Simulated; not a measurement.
All-electron atom: the samarium ion Sm3+ in [Xe] 4f5. Method: Dirac Kohn-Sham, BLYP, spin-unpolarised, spherical densities, point nucleus; open shells fill j = l - 1/2 first; computed with a radial shooting solver on a logarithmic mesh with Libxc functionals.

Radial electron density D(r) = 4 pi r^2 rho(r):

```
   r/bohr * D(r) (the largest magnitude, 109, reaches the edge; | marks zero)
0.0008119 |*
 0.001074 | *
 0.001421 |  *
 0.001866 |    *
 0.002468 |       *
 0.003266 |           *
 0.004322 |                *
 0.005672 |                      *
 0.007505 |                             *
  0.00993 |                                    *
  0.01314 |                                         *
  0.01725 |                                         *
  0.02282 |                                       *
  0.03019 |                                     *
  0.03995 |                                        *
  0.05244 |                                                *
  0.06938 |                                                      *
   0.0918 |                                                 *
   0.1215 |                                        *
   0.1594 |                                            *
   0.2109 |                                               *
   0.2791 |                                *
   0.3693 |                   *
   0.4886 |                     *
   0.6414 |                   *
   0.8486 |          *
    1.123 |     *
    1.486 |   *
     1.95 | *
     2.58 *
    3.414 *
    4.517 *
```

D(r) has 4 maxima, at r = 0.0159, 0.0699, 0.196, 0.538 bohr, and minima at 0.0307, 0.128, 0.391 bohr, inside which lie 2.02, 11.14, 29.24 electrons.

Cost: the calculation behind this took 0.14 s on one thread (processor not recorded).
